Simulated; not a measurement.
Reactions of BH$_{4}$NSe (`NB[SeH]`).

Isolated molecules relaxed with PBE0-D4/def2-TZVP; ΔE leaves out vibrations. CBS: MP2 limit from def2 TZ/QZ plus the TZ coupled-cluster correction, frozen cores. This one scheme is used for every species. Functionals use def2-TZVPP. B3LYP here is the variant with VWN-RPA as its local correlation; programs differ in this. def2 core potentials past Kr. For Br, Ge, In, Se outer-core shells are correlated without core-valence functions, which leaves a few kJ/mol of doubt a bond. Scalar relativity is left out up to krypton. One conformer a species, not always the lowest.

```csv
reaction,CCSD(T)/CBS(def2) (kcal/mol)
`NB[SeH]` + `C=C[SiH]1CN1` → `C=CB[SeH]` + `N[SiH]1CN1`,?
`NB[SeH]` + `[SH][GeH3]` → `NB[S][GeH3]` + H₂Se,-1.4
`NB[SeH]` + `FB[SiH3]` → `FB([SiH3])[SeH]` + `BN`,-5.2
`NB[SeH]` + HBr → `NBBr` + H₂Se,-5.2
`NB[SeH]` + `N[SiH2][InH2]` → `NB[SiH2]N` + `[SeH][InH2]`,-4.0
`NB[SeH]` + `CC(F)OCO` → `OCOB[SeH]` + `CC(N)F`,?
`NB[SeH]` + `C=NC(C)=N` → `C=NB[SeH]` + `CC(=N)N`,7.1
`NB[SeH]` + `[CH3][AlH][OH]` → `[CH3][AlH][O]BN` + H₂Se,?
`NB[SeH]` + `NC([SiH3])[SiH2]O` → `NBC(N)[SiH3]` + `O[SiH2][SeH]`,-3.2
`NB[SeH]` + `C#CN[SiH3]` → `[SiH3]NB[SeH]` + `C#CN`,1.7
```

**Question.** Fill in the missing values. (An estimate is asked.)

**Answer.** The program gave: `NB[SeH]` + `C=C[SiH]1CN1` → `C=CB[SeH]` + `N[SiH]1CN1`: +6.7 kcal/mol; `NB[SeH]` + `CC(F)OCO` → `OCOB[SeH]` + `CC(N)F`: +0.5 kcal/mol; `NB[SeH]` + `[CH3][AlH][OH]` → `[CH3][AlH][O]BN` + H₂Se: -12.8 kcal/mol.

Largest T1 diagnostic: 0.014, for `FB[SiH3]`.

Wall times of runs on species here (2 to 14 atoms): PBE0-D4/def2-TZVPP single point (29 runs), 0.5 to 5.5 s each on 2 to 4 threads, plus one NVIDIA H100 GPU for one of the runs; PBE0-D4/def2-TZVP vibrational analysis (20 runs), 3.5 s to 2.5 min each on 2 to 4 threads. They ran on various AMD EPYC, Arm Neoverse and Intel Xeon processors (where recorded). Some hosts and some GPUs were shared, and the program was a development build.
